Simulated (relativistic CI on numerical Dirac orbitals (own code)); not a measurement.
**Electric-dipole transitions in Og XVI**

Calculated at this level of theory: Dirac-Coulomb-Breit CI, KLI orbitals optimised for each configuration, model QED, unscaled Slater integrals (own radial code, finite nucleus).

Configurations in the expansion (outside the closed core [Xe] 4f14 5d10): 5f14 6s2 6p6 6d3, 5f14 6s2 6p6 6d2 7s, 5f14 6s2 6p6 6d2 6f, 5f14 6s2 6p5 6d4, 5f14 6s2 6p6 6d2 7p, 5f14 6s2 6p6 6d2 5g, 5f14 6s2 6p6 6d 7s 7p, 5f14 6s2 6p6 6d 6f 7s, 5f14 6s2 6p6 6d2 6g, 5f14 6s2 6p5 6d3 6f, 5f14 6s2 6p6 6d 5g 7p, 5f14 6s2 6p6 6d2 7d, 5f14 6s2 6p6 6d 5g 6f, 5f14 6s2 6p6 6d2 8s, 5f14 6s 6p6 6d4, 5f13 6s2 6p6 6d3 5g, 5f14 6s2 6p5 6d3 7s, 5f13 6s2 6p6 6d4, 5f14 6s2 6p6 6d2 8p, 5f14 6s2 6p6 6d2 7f, 5f14 6s2 6p6 6d 6g 7p, 5f14 6s2 6p6 6d 6f 6g, 5f14 6s2 6p6 6d2 9s, 5f14 6s2 6p5 6d3 8s, 5f14 6s2 6p6 6d 7s2, 5f14 6s2 6p6 6f 7s2, 5f14 6s2 6p6 7s2 7p, 5f14 6s2 6p6 5g 7s2, 5f14 6s2 6p6 6g 7s2, 5f14 6s2 6p6 6d 5g2, 5f14 6s2 6p6 5g2 7s, 5f14 6s2 6p6 5g2 6f, 5f14 6s2 6p6 5g2 7p, 5f14 6s2 6p6 5g3, 5f14 6s2 6p6 5g2 6g, 5f14 6s2 6p6 6d 6f2, 5f14 6s2 6p6 6f2 7s, 5f14 6s2 6p6 6f3, 5f14 6s2 6p6 6f2 7p, 5f14 6s2 6p6 5g 6f2, 5f14 6s2 6p6 6f2 6g, 5f14 6s2 6p6 6d 5g 7s, 5f14 6s2 6p6 5g 6f 7s, 5f14 6s2 6p6 5g 7s 7p, 5f14 6s2 6p6 5g 6g 7s, 5f14 6s2 6p6 6d 7p2, 5f14 6s2 6p6 7s 7p2, 5f14 6s2 6p6 6f 7p2, 5f14 6s2 6p6 7p3, 5f14 6s2 6p6 5g 7p2, 5f14 6s2 6p6 6g 7p2, 5f14 6s2 6p6 6d 6f 7p, 5f14 6s2 6p6 6f 7s 7p, 5f14 6s2 6p6 5g 6f 7p, 5f14 6s2 6p6 6f 6g 7p, 5f14 6s2 6p6 6d 6g2, 5f14 6s2 6p6 6g2 7s, 5f14 6s2 6p6 6f 6g2, 5f14 6s2 6p6 6g2 7p, 5f14 6s2 6p6 5g 6g2, 5f14 6s2 6p6 6g3, 5f14 6s 6p6 6d2 7s2, 5f14 6s 6p6 6d 6f 7s2, 5f14 6s 6p6 6d 7s2 7p, 5f14 6s 6p6 6d 5g 7s2, 5f14 6s 6p6 6d 6g 7s2. Double excitations out of closed p, d and f shells are left out; levels of such configurations are missing from the list, as are those of other unlisted configurations, and high levels can miss mixing partners. These lack a partner that the ground configuration has and come out too high: 5f14 6s2 6p5 6d3 6f, 5f14 6s2 6p6 6d2 7d, 5f14 6s2 6p6 6d2 8s, 5f13 6s2 6p6 6d3 5g, 5f14 6s2 6p5 6d3 7s.

| λ vac (Å) | Lower | Upper | A (s⁻¹) | E lower (cm⁻¹) | E upper (cm⁻¹) |
| --- | --- | --- | --- | --- | --- |
| 115.23 | 5f14 6s2 6p6 6d3 4F_3/2 [1] | 5f14 6s2 6p5 6d3 7s 4G°_5/2 [355] | 4.20e+11 | 0 | 867847 |
| 115.88 | 5f14 6s2 6p6 6d3 4F_5/2 [2] | 5f14 6s2 6p5 6d3 7s 4G°_7/2 [394] | 2.55e+11 | 62159 | 925129 |
| 115.92 | 5f14 6s2 6p6 6d3 4F_3/2 [1] | 5f14 6s2 6p5 6d3 7s 2D°_3/2 [351] | 3.83e+11 | 0 | 862686 |
| 133.30 | 5f14 6s2 6p6 6d3 4F_5/2 [2] | 5f14 6s2 6p6 6d2 6f 4G°_7/2 [277] | 1.79e+11 | 62159 | 812340 |
| 133.55 | 5f14 6s2 6p6 6d3 4F_5/2 [2] | 5f14 6s2 6p6 6d2 6f 4G°_5/2 [276] | 4.14e+11 | 62159 | 810944 |
| 134.06 | 5f14 6s2 6p6 6d3 4F_3/2 [1] | 5f14 6s2 6p6 6d2 6f 4G°_5/2 [166] | 4.18e+11 | 0 | 745932 |
| 134.08 | 5f14 6s2 6p6 6d3 4P_3/2 [3] | 5f14 6s2 6p6 6d2 6f 4D°_3/2 [284] | 4.30e+11 | 69539 | 815335 |
| 134.26 | 5f14 6s2 6p6 6d3 4F_3/2 [1] | 5f14 6s2 6p6 6d2 6f 2D°_3/2 [161] | 2.62e+11 | 0 | 744840 |
| 134.26 | 5f14 6s2 6p6 6d3 4F_3/2 [1] | 5f14 6s2 6p6 6d2 6f 4G°_5/2 [160] | 3.47e+11 | 0 | 744825 |
| 134.47 | 5f14 6s2 6p6 6d3 2G_7/2 [4] | 5f14 6s2 6p6 6d2 6f 2H°_9/2 [288] | 4.16e+11 | 75197 | 818885 |
| 134.58 | 5f14 6s2 6p6 6d3 2H_9/2 [5] | 5f14 6s2 6p6 6d2 6f 2H°_9/2 [288] | 2.17e+11 | 75856 | 818885 |
| 134.88 | 5f14 6s2 6p6 6d3 4P_3/2 [3] | 5f14 6s2 6p6 6d2 6f 4G°_5/2 [276] | 3.41e+11 | 69539 | 810944 |
| 135.66 | 5f14 6s2 6p6 6d3 2G_7/2 [4] | 5f14 6s2 6p6 6d2 6f 4G°_7/2 [277] | 3.32e+11 | 75197 | 812340 |
| 136.09 | 5f14 6s2 6p6 6d3 4F_7/2 [8] | 5f14 6s2 6p6 6d2 6f 4G°_9/2 [358] | 2.49e+11 | 136280 | 871082 |
| 136.22 | 5f14 6s2 6p6 6d3 2H_9/2 [5] | 5f14 6s2 6p6 6d2 6f 2H°_11/2 [274] | 7.18e+11 | 75856 | 809986 |
| 136.98 | 5f14 6s2 6p6 6d3 4F_9/2 [9] | 5f14 6s2 6p5 6d4 2H°_11/2 [359] | 3.09e+11 | 142268 | 872285 |
| 137.21 | 5f14 6s2 6p6 6d3 4F_9/2 [9] | 5f14 6s2 6p6 6d2 6f 4G°_9/2 [358] | 3.31e+11 | 142268 | 871082 |
| 138.21 | 5f14 6s2 6p6 6d3 2D_5/2 [7] | 5f14 6s2 6p6 6d2 6f 2F°_7/2 [306] | 4.01e+11 | 104585 | 828101 |
| 138.97 | 5f14 6s2 6p6 6d3 2D_5/2 [14] | 5f14 6s2 6p6 6d2 6f 2F°_7/2 [369] | 3.39e+11 | 163712 | 883273 |
| 139.32 | 5f14 6s2 6p6 6d3 2H_11/2 [13] | 5f14 6s2 6p5 6d4 2H°_11/2 [359] | 3.47e+11 | 154512 | 872285 |
| 139.59 | 5f14 6s2 6p6 6d3 2F_7/2 [15] | 5f14 6s2 6p6 6d2 6f 2G°_9/2 [366] | 5.72e+11 | 165217 | 881620 |
| 140.27 | 5f14 6s2 6p6 6d3 2H_11/2 [13] | 5f14 6s2 6p6 6d2 6f 2I°_13/2 [354] | 6.00e+11 | 154512 | 867419 |
| 140.82 | 5f14 6s2 6p6 6d3 2G_7/2 [4] | 5f14 6s2 6p6 6d2 6f 2H°_9/2 [242] | 1.97e+11 | 75197 | 785330 |
| 140.95 | 5f14 6s2 6p6 6d3 2H_9/2 [5] | 5f14 6s2 6p6 6d2 6f 2H°_9/2 [242] | 2.55e+11 | 75856 | 785330 |
| 142.62 | 5f14 6s2 6p6 6d3 2H_11/2 [13] | 5f14 6s2 6p5 6d4 2G°_9/2 [342] | 3.10e+11 | 154512 | 855693 |
| 143.54 | 5f14 6s2 6p6 6d3 4F_7/2 [8] | 5f14 6s2 6p5 6d4 2F°_7/2 [312] | 1.98e+11 | 136280 | 832949 |
| 145.95 | 5f14 6s2 6p6 6d3 2G_9/2 [17] | 5f14 6s2 6p5 6d4 2G°_9/2 [379] | 4.76e+11 | 216038 | 901192 |
| 147.67 | 5f14 6s2 6p6 6d3 4F_9/2 [9] | 5f14 6s2 6p5 6d4 2H°_11/2 [290] | 1.88e+11 | 142268 | 819432 |
| 148.96 | 5f14 6s2 6p6 6d3 4F_7/2 [8] | 5f14 6s2 6p6 6d2 6f 4G°_9/2 [271] | 1.39e+11 | 136280 | 807579 |
| 149.95 | 5f14 6s2 6p6 6d3 2G_9/2 [17] | 5f14 6s2 6p6 6d2 6f 2H°_11/2 [368] | 4.60e+11 | 216038 | 882910 |

Terms are leading LS components. Brackets give the number of a level in order of energy, since labels repeat. The list gives strong lines, with weight on those to low levels, without lines whose two gauges differ by over a factor of 2.5, among the lowest 400 of 9429 levels, so that lines to higher ones, which can be the strongest, are missing. Levels whose partners in the same complex of configurations lie outside the list can be far off, and so can their lines. Rates are taken at the computed energies, electric ones in the length gauge.

At this charge energies of transitions that change n are usually good to better than 1 %, and those within a shell (Δn = 0) to a few per cent. Terms inside the open d or f shell come out 10 to 20 % too wide with unscaled integrals. Levels and lines within the n = 5 or 6 shells can be off by up to 10 % or somewhat more, and those that change n by about 2 %, since core polarisation is missing.

LS names give the leading component of a level, which can be under half, so a name can repeat, a term be missing and a line seem to break the LS rules.

Timing: the run behind this needed 22 s of wall time on one thread of Arm Neoverse V2. The host was shared with other jobs, which can slow a run.
